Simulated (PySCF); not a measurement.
These are B3LYP-D3(BJ)/def2-TZVP // BP86-D3(BJ)/def2-SVP (PySCF) values and carry that method's errors. Isolated molecules, 0 K electronic values unless said otherwise. One relaxed conformer stands for a flexible species; it need not be the lowest. B3LYP has the VWN-RPA correlation part, as in Gaussian. 

Reference species: [W(OH)6] (neutral, multiplicity 1).

```yaml
charge on the central atom (Mulliken): 1.54 e
HOMO: -8.56 eV
```

Changed species: [W(OH)(CH3)5] (5 of 6 OH replaced by CH3; the reference has 0 of 6 OH replaced by CH3).

### Question
Give the shifts of the charge on the central atom (Mulliken) and HOMO.

### Answer
the charge on the central atom (Mulliken) decreases by 0.30 e, to 1.24 e; the HOMO increases by 1.55 eV, to -7.01 eV.
